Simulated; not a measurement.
Reactions of C11H14O2 (`CC(C)(C)c1ccccc1C(=O)O`).

Gas-phase electronic energies from the program, PBE0-D4/def2-TZVP geometries. CBS: MP2 limit from def2 TZ/QZ plus the TZ coupled-cluster correction, frozen cores. This one scheme is used for every species, atoms too. For atomizations the MP2-based limit and the directly extrapolated one differ by several kJ/mol either way, and by 10 to 25 for some Ge, Se and Sn compounds, so smaller differences from it don't rank the levels. DFT in def2-TZVPP. No spin–orbit coupling; open shells (•) take unrestricted orbitals. Spin–orbit coupling would lower the free atoms: a little for C, O. Bonds to Br, V are less sure, by a few kJ/mol each and by 10 to 20 or more in all where they break to atoms, as the def2 sets lack core-valence functions. Scalar relativity is left out up to krypton. Each species was taken in one conformer, which may not be the lowest.

```tsv
reaction	PBE0-D4 (kJ/mol)	MP2/CBS(def2) (kJ/mol)	r2SCAN-D4 (kJ/mol)	PBE-D4 (kJ/mol)	CCSD(T)/CBS(def2) (kJ/mol)
`CC(C)(C)c1ccccc1C(=O)O` → `O=C(O)c1ccccc1` + `C=C(C)C`	72	88	63	63	69
`CC(C)(C)c1ccccc1C(=O)O` → 11 C• + 14 H• + 2 O•	12421	12556	12337	12669	12236
`CC(C)(C)c1ccccc1C(=O)O` + HBr → `O=C(O)c1ccccc1Br` + `CC(C)C`	10	20	9	5	19
`CC(C)(C)c1ccccc1C(=O)O` + H₂ → `O=C(O)c1ccccc1` + `CC(C)C`	-87	-64	-86	-82	-78
`CC(C)(C)c1ccccc1C(=O)O` + `CCO` → `CCOC(C)(C)C` + `O=C(O)c1ccccc1`	-10	6	-17	-10	-7
`CC(C)(C)c1ccccc1C(=O)O` + `[NH]=[V]([F])([F])[F]` → `CC(C)(C)[N]=[V]([F])([F])[F]` + `O=C(O)c1ccccc1`	-68	-88	-70	-66	-68
```

Largest T1 diagnostic: 0.029, for `[NH]=[V]([F])([F])[F]`, so its coupled-cluster energy is less sure.

Wall-clock times of runs on species here (2 to 27 atoms): PBE-D4/def2-TZVPP single point (11 runs), 0.1 to 6.5 s each on 2 to 4 threads, plus one NVIDIA H100 GPU for 5 of the runs; PBE0-D4/def2-TZVP vibrational analysis (8 runs), 0.15 s to 4.2 min each on 2 to 4 threads, plus one NVIDIA H100 GPU for 2 of the runs. They ran on various AMD EPYC, Arm Neoverse and Intel Xeon processors (where recorded). Some hosts and some GPUs were shared, and the program was a development build.
